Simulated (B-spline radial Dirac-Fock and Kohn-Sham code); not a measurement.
# Radiative decay of the 3d3/2 hole in Lr⁶⁺

System: the Lr⁶⁺ ion, configuration [Rn] 5f11.

Method: independent-particle radiative and Coulomb Auger rates from relativistic LDA hole-state orbitals, with Dirac-Fock energies. Computed with a radial finite-basis atomic code.

```tsv
line	multipole	energy (eV)	width (meV)	share (%)
M4-N2	E1	3205.9	15.3	3.96
M4-N3	E1	3652.7	1.12	0.291
M4-N6	E1	–	328	85.1
M4-O2	E1	4751.4	3.85	0.997
M4-O3	E1	4868.7	0.287	0.0743
M4-P2	E1	5148.5	0.776	0.201
M4-O6	E1	5173.8	36.0	9.33
```

The listed lines hold 99.9 % of the radiative rate. A dash stands for an energy that rests on an unreliable hole state. The radiative width is 0.386 eV in the length form and 0.389 eV in the velocity form; the two differ because the transition energies are not eigenvalue differences of the potential that gave the orbitals.
